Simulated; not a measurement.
Species: the terbium ion Tb+. Configuration: [Xe] 4f9 6s1 (the NIST ground configuration). Method: Dirac Kohn-Sham, OLYP, spin-unpolarised, spherical densities, finite nucleus; open shells fill j = l - 1/2 first; Fermi nuclear charge, rms radius 5.06 fm; computed with a radial shooting solver on a logarithmic mesh with Libxc functionals.

X-ray form factor f0, the Fourier transform of the density (f0(0) = 64):

sin(theta)/lambda (1/angstrom)  f0 (electrons)
0.05                                    63.026
0.1                                     60.579
0.15                                    57.424
0.2                                     53.993
0.25                                    50.516
0.3                                     47.162
0.4                                     41.196
0.5                                     36.305
0.6                                     32.251
0.8                                     25.879
1                                       21.377
1.25                                    17.786
1.5                                     15.466
2                                       11.886

Cost: the run behind this took 0.18 s of wall time on one thread (processor not recorded).
